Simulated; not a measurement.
## Cost against result

Saddle point of C5H13Al, closed shell (C₃H₉Al ([CH3][Al]([CH3])[CH3]) + C₂H₄ (C=C) → C₅H₁₃Al ([CH3][CH2][CH2][Al]([CH3])[CH3]); bonds formed: Al1–C5, C2–C6; bonds broken: Al1–C2), PBE0-D4/def2-TZVP structure:

| atom | x (Å) | y (Å) | z (Å) |
| --- | --- | --- | --- |
| Al1 | -0.4837 | 0.0985 | -0.1868 |
| C2 | 1.3444 | 0.7920 | 0.7206 |
| C3 | -0.4930 | 0.8127 | -2.0137 |
| C4 | -1.7839 | 0.5578 | 1.2076 |
| C5 | 0.0485 | -1.8810 | -0.1440 |
| C6 | 1.2657 | -1.2760 | 0.2679 |
| H7 | 2.3967 | 0.7665 | 0.4519 |
| H8 | 0.9651 | 1.7504 | 0.3294 |
| H9 | 1.2307 | 0.8025 | 1.8039 |
| H10 | -1.3569 | 0.4590 | -2.5850 |
| H11 | -0.5343 | 1.9074 | -2.0164 |
| H12 | 0.4031 | 0.5225 | -2.5720 |
| H13 | -1.7991 | 1.6372 | 1.3936 |
| H14 | -1.5574 | 0.0657 | 2.1584 |
| H15 | -2.7992 | 0.2643 | 0.9233 |
| H16 | -0.5294 | -2.4170 | 0.6004 |
| H17 | 0.0025 | -2.2686 | -1.1555 |
| H18 | 2.0572 | -1.1787 | -0.4643 |
| H19 | 1.6229 | -1.4149 | 1.2807 |

Barriers are electronic and count from the start structure reached by relaxing down the imaginary mode.

Program: an electronic-structure code. Basis: as named in each row. Cores are frozen in the correlated methods. B3LYP uses VWN-RPA correlation. Extrapolation: Hartree–Fock as exp(−7.88 √X), correlation as X^−2.97.

Times are rough, for one single point on 4 threads of a shared host (AMD EPYC 7R13), with one NVIDIA H100 (or a share of it) where marked.

The estimate by CCSD(T) at an estimated basis limit (MP2 extrapolated from triple and quadruple zeta, plus CCSD(T) − MP2 in triple zeta) is 25.93 kcal/mol.

```json
{"method": "HF", "basis": "STO-3G", "time (s)": "under 1", "barrier (kcal/mol)": "39.90", "method less estimate": "13.97"}
{"method": "PBE-D4", "basis": "STO-3G", "time (s)": "under 1", "barrier (kcal/mol)": "15.76", "method less estimate": "-10.17"}
{"method": "SPW92", "basis": "def2-SVP", "time (s)": "under 1", "barrier (kcal/mol)": "12.15", "method less estimate": "-13.78"}
{"method": "B3LYP-D4", "basis": "6-31G", "time (s)": "1", "barrier (kcal/mol)": "28.38", "method less estimate": "2.46"}
{"method": "PBE-D4", "basis": "def2-SVP", "time (s)": "1", "barrier (kcal/mol)": "17.77", "method less estimate": "-8.16"}
{"method": "PBE0-D4", "basis": "def2-SVP", "time (s)": "2", "barrier (kcal/mol)": "20.36", "method less estimate": "-5.56"}
{"method": "SPW92", "basis": "def2-TZVPP", "time (s)": "2 (H100)", "barrier (kcal/mol)": "13.26", "method less estimate": "-12.67"}
{"method": "BLYP-D4", "basis": "def2-TZVPP", "time (s)": "2 (H100)", "barrier (kcal/mol)": "23.39", "method less estimate": "-2.54"}
{"method": "r2SCAN0-D4", "basis": "def2-TZVPP", "time (s)": "2 (H100)", "barrier (kcal/mol)": "21.75", "method less estimate": "-4.18"}
{"method": "BHLYP-D4", "basis": "def2-TZVPP", "time (s)": "2 (H100)", "barrier (kcal/mol)": "28.17", "method less estimate": "2.24"}
{"method": "PBE-D4", "basis": "def2-TZVPP", "time (s)": "2 (H100)", "barrier (kcal/mol)": "18.54", "method less estimate": "-7.39"}
{"method": "PBE0-D4", "basis": "def2-TZVPP", "time (s)": "2 (H100)", "barrier (kcal/mol)": "20.94", "method less estimate": "-4.98"}
{"method": "r2SCAN-D4", "basis": "def2-TZVPP", "time (s)": "3 (H100)", "barrier (kcal/mol)": "19.70", "method less estimate": "-6.23"}
{"method": "B3LYP-D4", "basis": "def2-TZVPP", "time (s)": "3 (H100)", "barrier (kcal/mol)": "24.94", "method less estimate": "-0.99"}
{"method": "B97M-V", "basis": "def2-TZVPP", "time (s)": "3 (H100)", "barrier (kcal/mol)": "22.47", "method less estimate": "-3.46"}
{"method": "CAM-B3LYP-D4", "basis": "def2-TZVPP", "time (s)": "4 (H100)", "barrier (kcal/mol)": "25.97", "method less estimate": "0.04"}
{"method": "B2PLYP", "basis": "def2-TZVPP", "time (s)": "4 (H100)", "barrier (kcal/mol)": "25.12", "method less estimate": "-0.81"}
{"method": "wB97M-V", "basis": "def2-TZVPP", "time (s)": "4 (H100)", "barrier (kcal/mol)": "25.09", "method less estimate": "-0.84"}
{"method": "PBE-QIDH", "basis": "def2-TZVPP", "time (s)": "4 (H100)", "barrier (kcal/mol)": "22.79", "method less estimate": "-3.14"}
{"method": "MP2", "basis": "def2-QZVPP", "time (s)": "4 (H100)", "barrier (kcal/mol)": "24.57", "method less estimate": "-1.36"}
{"method": "wB97X-V", "basis": "def2-TZVPP", "time (s)": "4 (H100)", "barrier (kcal/mol)": "24.93", "method less estimate": "-1.00"}
{"method": "RPA on PBE", "basis": "def2-TZVPP", "time (s)": "5 (H100)", "barrier (kcal/mol)": "24.51", "method less estimate": "-1.42"}
{"method": "wB97M-V", "basis": "def2-SVP", "time (s)": "6", "barrier (kcal/mol)": "24.07", "method less estimate": "-1.86"}
{"method": "CCSD(T)", "basis": "def2-TZVPP", "time (s)": "7 (H100)", "barrier (kcal/mol)": "25.90", "method less estimate": "-0.03"}
{"method": "CCSD(T)", "basis": "def2-SVP", "time (s)": "23", "barrier (kcal/mol)": "27.49", "method less estimate": "1.57"}
```

All methods are single points on the PBE0-D4 structures.

T1 diagnostic: at most 0.013.

Labels in which every atom is bracketed show which atoms are joined, not bond orders.
